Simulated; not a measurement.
Reactions of `C[C]([GaH2])=C[S][AlH2]`.

Program: an electronic-structure code. Geometries: PBE0-D4/def2-TZVP. ΔE: electronic, gas phase. CCSD(T)/CBS adds triple-zeta CCSD(T) − MP2 to the extrapolated MP2 energy (def2 sets, frozen cores). This one scheme is used for every species. Double bonds are as drawn, so ΔE can hold a change between cis and trans. Functionals use def2-TZVPP. B3LYP here is the variant with VWN-RPA as its local correlation; programs differ in this. def2 core potentials past Kr. For Ga, Sb outer-core shells are correlated without core-valence functions, which leaves a few kJ/mol of doubt a bond. Scalar relativity is left out up to krypton. One conformer a species, not always the lowest.

| reaction | CCSD(T)/CBS(def2) (kJ/mol) |
| --- | --- |
| `C/[C]([GaH2])=C\[S][AlH2]` + `[OH][SbH2]` → `[GaH2][O][SbH2]` + `C/C=C\[S][AlH2]` | -79 |
| `C/[C]([GaH2])=C\[S][AlH2]` + ethanol → `CC[O][GaH2]` + `C/C=C\[S][AlH2]` | ? |
| `C/[C]([GaH2])=C\[S][AlH2]` + `[OH][AlH2]` → `[AlH2][O][GaH2]` + `C/C=C\[S][AlH2]` | -80 |
| `C/[C]([GaH2])=C\[S][AlH2]` + silanol → `[SiH3][O][GaH2]` + `C/C=C\[S][AlH2]` | ? |
| `C/[C]([GaH2])=C\[S][AlH2]` + `[CH3][AlH][O][SiH3]` → `[CH3][AlH][O][SiH2][GaH2]` + `C/C=C\[S][AlH2]` | -2 |
| `C/[C]([GaH2])=C\[S][AlH2]` + CH₃OH → `C[O][GaH2]` + `C/C=C\[S][AlH2]` | -66 |

(1) Fill in the missing values. (An estimate is asked.)

Largest T1 diagnostic: 0.016, for `[GaH2][O][SbH2]`.

Results:

(1) Computed: `C/[C]([GaH2])=C\[S][AlH2]` + ethanol → `CC[O][GaH2]` + `C/C=C\[S][AlH2]`: -62.5 kJ/mol; `C/[C]([GaH2])=C\[S][AlH2]` + silanol → `[SiH3][O][GaH2]` + `C/C=C\[S][AlH2]`: -84.4 kJ/mol.

Wall-clock times of runs on species here (5 to 14 atoms): PBE0-D4/def2-TZVPP single point (14 runs), 0.7 to 6 s each on 2 to 4 threads, plus one NVIDIA H100 GPU for 2 of the runs; PBE0-D4/def2-TZVP vibrational analysis (13 runs), 22 s to 3.6 min each on 2 to 4 threads, plus one NVIDIA H100 GPU for 2 of the runs. They ran on various AMD EPYC, Arm Neoverse and Intel Xeon processors (where recorded). Some hosts and some GPUs were shared, and the program was a development build.
